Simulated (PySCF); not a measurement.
HOZn, charge +1. Atoms are numbered in the order given.

```xyz
3

Zn    -0.0063     0.4193     0.0000
O      0.1170    -1.3477     0.0000
H     -0.7460    -1.7981     0.0000
```
Charge +1, spin multiplicity 1.

Geometry optimised at B3LYP-D3(BJ)/def2-TZVP. The spin state was assumed, not searched. The isomer is the one that the SMILES or the coordinates give; other isomers of the formula were not compared.

Calculation: r2SCAN/def2-TZVPD (PySCF).

Mulliken values depend strongly on the basis, most of all with diffuse functions as here. ESP charges are fitted to the potential on shells at 1.4 to 2.0 van der Waals radii. Atomic charges (e):

```
atom  IAO  ESP fit  Mulliken  meta-Löwdin
----  ---  -------  --------  -----------
Zn1     …     1.28      0.93         1.43
O2      …    -0.61     -0.32        -0.82
H3      …     0.34      0.39         0.38
```

Task: Complete the blanks. (The exact figures need the calculation; the answer reports its results.)

Result: 
- Zn1, IAO: 1.48
- O2, IAO: -0.89
- H3, IAO: 0.41
